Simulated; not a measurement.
Reactions of C2H7AlOSi (`[CH3][Al]1[O][CH]1[SiH3]`).

Program: an electronic-structure code. Geometries: PBE0-D4/def2-TZVP. ΔE: electronic, gas phase. CCSD(T)/CBS adds triple-zeta CCSD(T) − MP2 to the extrapolated MP2 energy (def2 sets, frozen cores). This one scheme is used for every species. Functionals use def2-TZVPP. For Ga outer-core shells are correlated without core-valence functions, which leaves a few kJ/mol of doubt a bond. Scalar relativity is left out up to krypton. One conformer a species, not always the lowest.

```tsv
reaction	CCSD(T)/CBS(def2) (kJ/mol)
`[CH3][Al]1[O][CH]1[SiH3]` → `O[SiH]1C[CH2][AlH]1`	-86
`[CH3][Al]1[O][CH]1[SiH3]` → `O/C=[C](\[AlH2])[SiH3]`	42
`[CH3][Al]1[O][CH]1[SiH3]` + `[NH2][GaH][SiH3]` → `[SiH3][NH][GaH][SiH3]` + `[CH3][Al]1[CH2][O]1`	-49
`[CH3][Al]1[O][CH]1[SiH3]` + H₂ → `[CH3][Al]1[CH2][O]1` + SiH₄	-14
`[CH3][Al]1[O][CH]1[SiH3]` + `C=C(C)[SiH3]` → `C=C(C)[SiH2][SiH3]` + `[CH3][Al]1[CH2][O]1`	4
`[CH3][Al]1[O][CH]1[SiH3]` → `[CH2]1O[SiH2][CH2][AlH]1`	?
`[CH3][Al]1[O][CH]1[SiH3]` → `C=[C]([AlH2])[SiH2]O`	-85
`[CH3][Al]1[O][CH]1[SiH3]` → `[CH3][Al]1[CH2][O]1` + `[SiH2]`	?
`[CH3][Al]1[O][CH]1[SiH3]` + `N[SiH](F)Cl` → `F[SiH](Cl)N[SiH3]` + `[CH3][Al]1[CH2][O]1`	-48
`[CH3][Al]1[O][CH]1[SiH3]` + `CC(N)O` → `CC(O)N[SiH3]` + `[CH3][Al]1[CH2][O]1`	?
```

(1) Fill in the missing values. (Estimate.)

Largest T1 diagnostic: 0.015, for `[CH3][Al]1[CH2][O]1`.

Results:

(1) The program gave: `[CH3][Al]1[O][CH]1[SiH3]` → `[CH2]1O[SiH2][CH2][AlH]1`: -119.3 kJ/mol; `[CH3][Al]1[O][CH]1[SiH3]` → `[CH3][Al]1[CH2][O]1` + `[SiH2]`: +242.1 kJ/mol; `[CH3][Al]1[O][CH]1[SiH3]` + `CC(N)O` → `CC(O)N[SiH3]` + `[CH3][Al]1[CH2][O]1`: -38.2 kJ/mol.

Wall-clock times of runs on species here (2 to 15 atoms): PBE0-D4/def2-TZVPP single point (17 runs), 0.05 to 5.5 s each; PBE0-D4/def2-TZVP relaxation (17 runs), 0.15 s to 2.8 min each; CCSD(T)/def2-TZVPP single point (17 runs), 0.1 s to 18 min each; PBE0-D4/def2-TZVP vibrational analysis (13 runs), 0.15 s to 4.9 min each. They ran on 2 to 4 threads of various AMD EPYC, Arm Neoverse and Intel Xeon processors (where recorded). Some hosts were shared, and the program was a development build.
